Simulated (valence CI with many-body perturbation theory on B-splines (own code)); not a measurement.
## E1 transitions of Rg¹⁰⁶⁺

Computed by relativistic CI+MBPT: three valence electrons over a frozen Dirac-Fock core [He], a basis of 11 s, 11 p, 9 d, 7 f, 5 g, 2 h, 1 i functions for each j, with the one-electron correlation potential Σ1, the two-electron term Σ2, the three-electron term Σ3, Breit, model QED; selected CI, second order for the rest (own B-spline code, finite nucleus).

The last digits are not significant, and no measured levels were compared; by estimate large intervals hold to a few tenths of a per cent, small ones and those within an open d or f shell to about a per cent. The start configuration was taken from a lighter ion of the sequence.

Lines 101 to 150 of 289 in falling wavelength, among levels below 349810 × 10³ cm⁻¹, chosen from the strongest by gf and those to the six lowest levels. Wavelengths and rates use the calculated energies. Electric multipoles are in the length gauge, E1 and E2 with the static RPA response of the core. Weak lines are less certain than strong ones. Lines between different terms over intervals too small for the method are left out, as are lines whose strength nearly cancels. The highest levels of a list are the least certain.

Levels are named by their leading jj configuration (3d3/2^4 stands for four electrons in 3d with j = 3/2), which in mixed levels can hold well under half, so a name can repeat and another be missing. Letters in brackets count levels of one name in rising energy.

```csv
λ vac (nm),Upper,Lower,A (s⁻¹),S (a.u.) with core polarisation,S without
0.1485,(2s 2p1/2 4f5/2) J=5/2 [a],(2s 2p1/2 3d3/2) J=3/2 [a],1.67e+15,1.62e-02,1.62e-02
0.1485,(2s^2 4f5/2) J=5/2,(2s^2 3d3/2) J=3/2,1.78e+15,1.73e-02,1.73e-02
0.1484,(2s 2p1/2 4f5/2) J=7/2,(2s 2p1/2 3d3/2) J=5/2,1.80e+15,2.33e-02,2.33e-02
0.1484,(2s 2p1/2 4f5/2) J=5/2 [b],(2s 2p1/2 3d3/2) J=5/2,2.99e+14,2.89e-03,2.89e-03
0.1478,(2s 2p1/2 4f5/2) J=5/2 [b],(2s 2p1/2 3d3/2) J=3/2 [a],1.23e+14,1.18e-03,1.18e-03
0.1476,(2p1/2^2 4d5/2) J=5/2,(2p1/2^2 3p3/2) J=3/2,8.85e+14,8.43e-03,8.43e-03
0.1475,(2s 2p1/2 4d5/2) J=3/2,(2s 2p1/2 3p3/2) J=1/2,6.68e+14,4.23e-03,4.23e-03
0.1474,(2s 2p1/2 4d5/2) J=5/2 [b],(2s 2p1/2 3p3/2) J=3/2 [b],7.52e+14,7.14e-03,7.14e-03
0.1474,(2s 2p1/2 4d5/2) J=3/2,(2s 2p1/2 3p3/2) J=3/2 [b],2.07e+14,1.31e-03,1.31e-03
0.1474,(2s 2p1/2 4d5/2) J=5/2 [a],(2s 2p1/2 3p3/2) J=3/2 [a],8.92e+14,8.45e-03,8.45e-03
0.1473,(2s 2p1/2 4d5/2) J=7/2,(2s 2p1/2 3p3/2) J=5/2,8.97e+14,1.13e-02,1.13e-02
0.1472,(2s 2p1/2 4d5/2) J=5/2 [b],(2s 2p1/2 3p3/2) J=5/2,1.38e+14,1.30e-03,1.30e-03
0.1472,(2s^2 4d5/2) J=5/2,(2s^2 3p3/2) J=3/2,7.66e+14,7.24e-03,7.24e-03
0.1469,(2s 2p1/2 4p3/2) J=5/2,(2s^2 3p3/2) J=3/2,1.29e+14,1.21e-03,1.21e-03
0.1234,(2s 2p1/2 4p1/2) J=3/2,(2s 2p1/2 3s) J=1/2 [b],2.53e+14,9.39e-04,9.39e-04
0.1229,(2p1/2^2 4p1/2) J=1/2,(2p1/2^2 3s) J=1/2,6.61e+14,1.21e-03,1.21e-03
0.1224,(2s 2p1/2 4p1/2) J=1/2 [a],(2s 2p1/2 3s) J=1/2 [a],5.64e+14,1.02e-03,1.02e-03
0.1224,(2s 2p1/2 4p1/2) J=3/2,(2s 2p1/2 3s) J=3/2,3.76e+14,1.36e-03,1.36e-03
0.1222,(2s^2 4p1/2) J=1/2,(2s^2 3s) J=1/2,6.76e+14,1.22e-03,1.22e-03
0.1220,(2s 2p1/2 4p1/2) J=1/2 [b],(2s 2p1/2 3s) J=3/2,5.46e+14,9.80e-04,9.80e-04
0.1196,(2s^2 2p3/2) J=3/2,(2s 2p1/2^2) J=1/2,8.16e+12,2.75e-05,2.76e-05
0.1107,(2s 2p1/2 2p3/2) J=3/2 [a],(2s^2 2p1/2) J=1/2,8.55e+12,2.29e-05,2.29e-05
0.1103,(2s 2p3/2^2) J=5/2,(2s^2 2p3/2) J=3/2,2.64e+14,1.05e-03,1.05e-03
0.1101,(2s 2p1/2 4d3/2) J=3/2 [b],(2s 2p1/2 3p1/2) J=1/2 [b],3.37e+14,8.86e-04,8.86e-04
0.1099,(2p1/2 2p3/2^2) J=3/2,(2s 2p1/2 2p3/2) J=1/2,6.77e+14,1.77e-03,1.78e-03
0.1098,(2p1/2 2p3/2^2) J=3/2,(2s 2p1/2 2p3/2) J=3/2 [b],8.63e+13,2.26e-04,2.26e-04
0.1097,(2p1/2 2p3/2^2) J=5/2,(2s 2p1/2 2p3/2) J=3/2 [b],8.36e+14,3.27e-03,3.27e-03
0.1095,(2p1/2 2p3/2 3s) J=1/2,(2s 2p1/2 3s) J=1/2 [b],5.61e+14,7.26e-04,7.27e-04
0.1095,(2p1/2 2p3/2 3s) J=3/2 [b],(2s 2p1/2 3s) J=1/2 [b],5.80e+14,1.50e-03,1.50e-03
0.1092,(2p1/2^2 4d3/2) J=3/2,(2p1/2^2 3p1/2) J=1/2,5.14e+14,1.32e-03,1.32e-03
0.1092,(2p3/2^3) J=3/2,(2s 2p3/2^2) J=3/2,1.66e+15,4.27e-03,4.28e-03
0.1092,(2p3/2^3) J=3/2,(2s 2p3/2^2) J=1/2,4.06e+14,1.04e-03,1.04e-03
0.1092,(2s^2 4d3/2) J=3/2,(2s^2 3p1/2) J=1/2,7.58e+14,1.95e-03,1.95e-03
0.1091,(2p1/2 2p3/2 3p1/2) J=5/2,(2s 2p1/2 3p1/2) J=3/2,1.31e+15,5.03e-03,5.03e-03
0.1090,(2p1/2 2p3/2 3p1/2) J=3/2 [a],(2s 2p1/2 3p1/2) J=3/2,4.27e+14,1.09e-03,1.09e-03
0.1090,(2s 2p1/2 4d3/2) J=3/2 [a],(2s 2p1/2 3p1/2) J=1/2 [a],6.74e+14,1.72e-03,1.72e-03
0.1090,(2p1/2 2p3/2 3p1/2) J=3/2 [b],(2s 2p1/2 3p1/2) J=1/2 [b],7.48e+14,1.91e-03,1.91e-03
0.1089,(2s 2p1/2 2p3/2) J=3/2 [b],(2s^2 2p1/2) J=1/2,1.10e+15,2.81e-03,2.81e-03
0.1088,(2p1/2^2 2p3/2) J=3/2,(2s 2p1/2^2) J=1/2,8.22e+14,2.09e-03,2.10e-03
0.1088,(2p1/2 2p3/2 3p1/2) J=1/2,(2s 2p1/2 3p1/2) J=1/2 [a],7.77e+14,9.88e-04,9.89e-04
0.1088,(2s 2p1/2 2p3/2) J=1/2,(2s^2 2p1/2) J=1/2,1.14e+15,1.44e-03,1.45e-03
0.1088,(2p1/2 2p3/2 3p1/2) J=3/2 [a],(2s 2p1/2 3p1/2) J=1/2 [a],2.48e+14,6.29e-04,6.30e-04
0.1087,(2p1/2 2p3/2 3s) J=5/2,(2s 2p1/2 3s) J=3/2,7.99e+14,3.04e-03,3.04e-03
0.1087,(2s 2p3/2 3p1/2) J=1/2,(2s^2 3p1/2) J=1/2,1.09e+15,1.38e-03,1.38e-03
0.1087,(2p1/2 2p3/2^2) J=1/2,(2s 2p1/2 2p3/2) J=1/2,5.63e+14,7.13e-04,7.14e-04
0.1087,(2s 2p3/2 3p1/2) J=3/2 [b],(2s^2 3p1/2) J=1/2,8.09e+14,2.05e-03,2.05e-03
0.1086,(2s 2p3/2 3s) J=1/2,(2s^2 3s) J=1/2,1.09e+15,1.38e-03,1.38e-03
0.1086,(2p1/2 2p3/2^2) J=1/2,(2s 2p1/2 2p3/2) J=3/2 [b],1.14e+15,1.44e-03,1.45e-03
0.1085,(2p1/2 2p3/2 3s) J=3/2 [a],(2s 2p1/2 3s) J=1/2 [a],6.78e+14,1.71e-03,1.71e-03
0.1084,(2s 2p3/2 3s) J=3/2 [b],(2s^2 3s) J=1/2,1.04e+15,2.60e-03,2.61e-03
```

Timing: the run behind this took 1.9 min (wall time) on one thread of Arm Neoverse V1. The host was shared with other jobs, which can slow a run.
